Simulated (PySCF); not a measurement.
The aim was a calculation of C$_{3}$H$_{9}$Bi, triplet, at the geometry of the source list (a higher spin typed on purpose: for a closed-shell molecule this is an excited state) (core potentials on Bi) with PySCF with B3LYP/def2-SV(P).

Input for PySCF:
```python
from pyscf import gto, scf, dft

mol = gto.Mole()
mol.atom = '''
    Bi    0.005800    0.003200    1.292100
    C    -1.071400   -1.562400    0.048200
    H    -0.352000   -2.102400   -0.550800
    H    -1.781100   -1.075000   -0.605300
    H    -1.596700   -2.259900    0.688900
    C    -0.824400    1.709800    0.043800
    H    -0.244600    1.816800   -0.860500
    H    -0.787400    2.637800    0.599900
    H    -1.851100    1.492600   -0.216800
    C     1.898100   -0.144800    0.042600
    H     1.860800    0.570300   -0.765100
    H     1.974600   -1.141500   -0.369100
    H     2.769500    0.055400    0.652100
'''
mol.basis = 'def2-sv(p)'
mol.ecp = {'Bi': 'def2-sv(p)'}
mol.charge = 0
mol.spin = 2
mol.verbose = 4
mol.build()

mf = dft.UKS(mol)
mf.xc = 'b3lyp'
mf.max_cycle = 4
mf.kernel()
```

Output, abridged:

```
number of NR cGTOs = 86
basis = def2-sv(p)
ecp = {'Bi': 'def2-sv(p)'}

******** <class 'pyscf.dft.uks.UKS'> ********
method = UKS
initial guess = minao
damping factor = 0
level_shift factor = 0
DIIS = <class 'pyscf.scf.diis.CDIIS'>
diis_start_cycle = 1
diis_space = 8
diis_damp = 0
SCF conv_tol = 1e-09
SCF conv_tol_grad = None
SCF max_cycles = 4
direct_scf = True
direct_scf_tol = 1e-13
number electrons alpha = 26  beta = 24
XC library pyscf.dft.libxc version 7.1.2
    S. Lehtola, C. Steigemann, M. J. T. Oliveira, and M. A. L. Marques,  SoftwareX 7, 1–5 (2018)
XC functionals = b3lyp
    P. J. Stephens, F. J. Devlin, C. F. Chabalowski, and M. J. Frisch,  J. Phys. Chem. 98, 11623 (1994)
radial grids:
    Treutler-Ahlrichs [JCP 102, 346 (1995); DOI:10.1063/1.469408] (M4) radial grids

becke partition: Becke, JCP 88, 2547 (1988); DOI:10.1063/1.454033
pruning grids: <function nwchem_prune>
grids dens level: 3
symmetrized grids: False
atomic radii adjust function: <function treutler_atomic_radii_adjust>
small_rho_cutoff = 0
Set gradient conv threshold to 3.16228e-05
tot grids = 154072
init E= -307.531120357695

cycle= 1 E= -332.149386316269  delta_E= -24.6  |g|=  1.7  |ddm|= 9.73

cycle= 2 E= -328.750743194693  delta_E=  3.4  |g|= 2.95  |ddm|= 17.9

cycle= 3 E= -334.080524269176  delta_E= -5.33  |g|= 0.25  |ddm|= 17.3

cycle= 4 E= -334.05242649205  delta_E= 0.0281  |g|= 0.335  |ddm|= 1.77
SCF not converged.
SCF energy = -334.05242649205 after 4 cycles  <S^2> = 2.0038985  2S+1 = 3.0025979
```

Question: What went wrong, and how is it mended?

Answer: max_cycle is too small for the SCF. The run doesn't converge: `SCF not converged.`. Mend: leave the default of 50.
```diff
 mf.xc = 'b3lyp'
-mf.max_cycle = 4
 mf.kernel()
```
The mended run converges to -334.12615 Eh.
